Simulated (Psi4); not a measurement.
C3H7Se, charge -1, singlet, geometry from GFN2-xTB (a state made from the parent by changing its charge) (a gas-phase anion, which may not be bound at this level); R2SCAN/3-21G run with Psi4.

Input for Psi4:
```
memory 2 GB

molecule {
-1 1
  C    -0.60067683   -1.59992998    1.03991767
  C     0.33862796   -0.43063257    0.81747139
  C     1.73280627   -0.89550214    0.44438238
  Se   -0.38047980    0.76682517   -0.58379443
  H    -0.23341993   -2.23811967    1.84917560
  H    -0.67734157   -2.19179644    0.12915845
  H    -1.59536674   -1.24037462    1.29536292
  H     0.38319247    0.18624640    1.72176246
  H     2.15529599   -1.51701824    1.23954418
  H     1.69574969   -1.47541176   -0.47648536
  H     2.38365884   -0.03919325    0.27986375
}

set basis 3-21g

energy('r2scan')
print_variables()
```

Q: Predict the main parts of the log of this Psi4 run.

A: 
```
   => Loading Basis Set <=

    Name: 3-21G
    Role: ORBITAL
    Keyword: BASIS

         ---------------------------------------------------------
                                   SCF
               by Justin Turney, Rob Parrish, Andy Simmonett
                          and Daniel G. A. Smith
                              RKS Reference
         ---------------------------------------------------------

  ==> Geometry <==

    Molecular point group: c1
    Full point group: C1

    Geometry (in Angstrom), charge = -1, multiplicity = 1:

       Center              X                  Y                   Z               Mass
    ------------   -----------------  -----------------  -----------------  -----------------
         C           -0.530631297697    -1.742946453008     1.145209968213    12.000000000000
         C            0.408673492303    -0.573649043008     0.922763688213    12.000000000000
         C            1.802851802303    -1.038518613008     0.549674678213    12.000000000000
         SE          -0.310434267697     0.623808696992    -0.478502131787    79.916521800000
         H           -0.163374397697    -2.381136143008     1.954467898213     1.007825032230
         H           -0.607296037697    -2.334812913008     0.234450748213     1.007825032230
         H           -1.525321207697    -1.383391093008     1.400655218213     1.007825032230
         H            0.453238002303     0.043229926992     1.827054758213     1.007825032230
         H            2.225341522303    -1.660034713008     1.344836478213     1.007825032230
         H            1.765795222303    -1.618428233008    -0.371193061787     1.007825032230
         H            2.453704372303    -0.182209723008     0.385156048213     1.007825032230

  Running in c1 symmetry.

  Rotational constants: A =      0.27402  B =      0.09476  C =      0.07539 [cm^-1]
  Rotational constants: A =   8214.85995  B =   2840.75319  C =   2260.22177 [MHz]
  Nuclear repulsion =  245.575860413380383

  Charge       = -1
  Multiplicity = 1
  Electrons    = 60
  Nalpha       = 30
  Nbeta        = 30

  ==> Algorithm <==

  SCF Algorithm Type is DF.
  DIIS enabled.
  MOM disabled.
  Fractional occupation disabled.
  Guess Type is SAD.
  Energy threshold   = 1.00e-06
  Density threshold  = 1.00e-06
  Integral threshold = 1.00e-12

  ==> Primary Basis <==

  Basis Set: 3-21G
    Blend: 3-21G
    Number of shells: 39
    Number of basis functions: 64
    Number of Cartesian functions: 64
    Spherical Harmonics?: false
    Max angular momentum: 2

  ==> DFT Potential <==

   => LibXC <=

    Version 7.1.2
    S. Lehtola, C. Steigemann, M. J. T. Oliveira, and M. A. L. Marques,  SoftwareX 7, 1–5 (2018) (10.1016/j.softx.2017.11.002)

   => Composite Functional: R2SCAN <=

    r2SCAN Meta-GGA XC Functional  (0.1021/acs.jpclett.0c02405)
    J. W. Furness, A. D. Kaplan, J. Ning, J. P. Perdew, J. Sun  J. Phys. Chem. Lett.  11, 8208–8215, 2020

    Deriv               =              1
    GGA                 =           TRUE
    Meta                =           TRUE

    Exchange Hybrid     =          FALSE
    MP2 Hybrid          =          FALSE

   => Exchange Functionals <=

    1.0000   XC_MGGA_X_R2SCAN

   => Correlation Functionals <=

    1.0000   XC_MGGA_C_R2SCAN

   => LibXC Density Thresholds  <==

    XC_MGGA_C_R2SCAN:  1.00E-15
    XC_MGGA_X_R2SCAN:  1.00E-11

   => Molecular Quadrature <=

    Radial Scheme          =       TREUTLER
    Pruning Scheme         =           NONE
    Nuclear Scheme         =       TREUTLER

    Blocking Scheme        =         OCTREE
    BS radius alpha        =              1
    Pruning alpha          =              1
    Radial Points          =             75
    Spherical Points       =            302
    Total Points           =         233183
    Total Blocks           =           1776
    Max Points             =            256
    Max Functions          =             61
    Weights Tolerance      =       1.00E-15

[...]
  Using in-core AOs.

  ==> MemDFJK: Density-Fitted J/K Matrices <==

    J tasked:                   Yes
    K tasked:                    No
    wK tasked:                   No
    Algorithm:                 Core
    Schwarz Cutoff:           1E-12
    Mask sparsity (%):       3.4180
    Fitting Condition:        1E-10

   => Auxiliary Basis Set <=

  Basis Set: (3-21G AUX)
    Blend: DEF2-UNIVERSAL-JKFIT
    Number of shells: 177
    Number of basis functions: 778
    Number of Cartesian functions: 778
    Spherical Harmonics?: false
    Max angular momentum: 5

  Minimum eigenvalue in the overlap matrix is 6.4778727413E-03.
  Reciprocal condition number of the overlap matrix is 1.3937360211E-03.
    Using symmetric orthogonalization.

  ==> Pre-Iterations <==

  SCF Guess: Superposition of Atomic Densities via on-the-fly atomic UHF (no occupation information).

   -------------------------
    Irrep   Nso     Nmo
   -------------------------
     A         64      64
   -------------------------
    Total      64      64
   -------------------------

  ==> Iterations <==

                           Total Energy        Delta E     RMS |[F,P]|

   @DF-RKS iter SAD: -2505.14203448753324   -2.50514e+03   0.00000e+00
   @DF-RKS iter   1: -2507.32148437790192   -2.17945e+00   1.64866e-02 DIIS/ADIIS
   @DF-RKS iter   2: -2507.38871459891425   -6.72302e-02   1.43093e-02 DIIS/ADIIS
   @DF-RKS iter   3: -2507.91192298617398   -5.23208e-01   1.83876e-03 DIIS/ADIIS
   @DF-RKS iter   4: -2507.91742589917521   -5.50291e-03   1.00856e-03 DIIS/ADIIS
   @DF-RKS iter   5: -2507.91994225194594   -2.51635e-03   2.22851e-04 DIIS/ADIIS
   @DF-RKS iter   6: -2507.92006952485144   -1.27273e-04   4.85673e-05 DIIS
   @DF-RKS iter   7: -2507.92007507359176   -5.54874e-06   1.48006e-05 DIIS
   @DF-RKS iter   8: -2507.92007560252250   -5.28931e-07   1.55232e-06 DIIS
   @DF-RKS iter   9: -2507.92007560940510   -6.88260e-09   2.64456e-07 DIIS
  Energy and wave function converged.

  ==> Post-Iterations <==

   Electrons on quadrature grid:
      Ntotal   =   59.9999329272 ; deviation = -6.707e-05

    Orbital Energies [Eh]
    ---------------------

    Doubly Occupied:

[...]
    Virtual:

[...]
      64A     17.364075

    Final Occupation by Irrep:
              A
    DOCC [    30 ]
    NA   [    30 ]
    NB   [    30 ]

  @DF-RKS Final Energy: -2507.92007560940510

   => Energetics <=

    Nuclear Repulsion Energy =            245.5758604133803829
    One-Electron Energy =               -3993.1658909818706888
    Two-Electron Energy =                1345.7278911549096847
    DFT Exchange-Correlation Energy =    -106.0579361958244959
    Empirical Dispersion Energy =           0.0000000000000000
    VV10 Nonlocal Energy =                  0.0000000000000000
    Total Energy =                      -2507.9200756094051030

Computation Completed

Properties will be evaluated at   0.000000,   0.000000,   0.000000 [a0]

Properties computed using the SCF density matrix

 Multipole Moments:

 ------------------------------------------------------------------------------------
     Multipole            Electronic (a.u.)      Nuclear  (a.u.)        Total (a.u.)
 ------------------------------------------------------------------------------------

 L = 1.  Multiply by 2.5417464519 to convert [e a0] to [Debye]
 Dipole X            :         -7.4735758            7.8096454            0.3360696
 Dipole Y            :         15.3129822          -15.9454558           -0.6324736
 Dipole Z            :        -11.1707429           11.7394428            0.5687000
 Magnitude           :                                                    0.9145410

 ------------------------------------------------------------------------------------

  Variable Map:
  ----------------------------------------------------------------------------
[...]
  Array Variable Map:
  ----------------------------------------------------------------------------
[...]
[...]
```
